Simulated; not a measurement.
All-electron atom: Ac51+ in [Kr] 4d2. Method: Dirac Kohn-Sham, PBE, spin-unpolarised, spherical densities, point nucleus; open shells are shared between the two j in proportion to 2j + 1; computed with a radial shooting solver on a logarithmic mesh with Libxc functionals.

Unscreened Slater integrals over Kohn-Sham orbitals (eV). Large and small components are both included. Empty in this configuration: 5s1/2.

integral,value
"F0(4d5/2,4d5/2)",75.870
"F2(4d5/2,4d5/2)",38.472
"F4(4d5/2,4d5/2)",26.247
"F0(4d5/2,4d3/2)",76.677
"F2(4d5/2,4d3/2)",38.780
"G2(4d5/2,4d3/2)",38.458
"G4(4d5/2,4d3/2)",26.252
"F0(4d5/2,4p3/2)",74.927
"F2(4d5/2,4p3/2)",38.035
"G1(4d5/2,4p3/2)",46.445
"G3(4d5/2,4p3/2)",29.991
"F0(4d5/2,4p1/2)",77.902
"G3(4d5/2,4p1/2)",31.491
"F0(4d5/2,5s1/2)",54.513
"G2(4d5/2,5s1/2)",6.3425
"F0(4d3/2,4d3/2)",77.525
"F2(4d3/2,4d3/2)",39.162
"F0(4d3/2,4p3/2)",75.687
"F2(4d3/2,4p3/2)",38.228
"G1(4d3/2,4p3/2)",45.889
"G3(4d3/2,4p3/2)",29.746
"F0(4d3/2,4p1/2)",78.800
"G1(4d3/2,4p1/2)",50.355
"F0(4d3/2,5s1/2)",54.796
"G2(4d3/2,5s1/2)",6.1561
"F0(4p3/2,4p3/2)",74.286
"F2(4p3/2,4p3/2)",38.353
"F0(4p3/2,4p1/2)",77.079
"G2(4p3/2,4p1/2)",37.941
"F0(4p3/2,5s1/2)",54.250
"G1(4p3/2,5s1/2)",5.8483
"F0(4p1/2,4p1/2)",80.419
"F0(4p1/2,5s1/2)",55.278
"G1(4p1/2,5s1/2)",5.7235
"F0(5s1/2,5s1/2)",46.224

The run behind this took 0.16 s on one thread (processor not recorded).
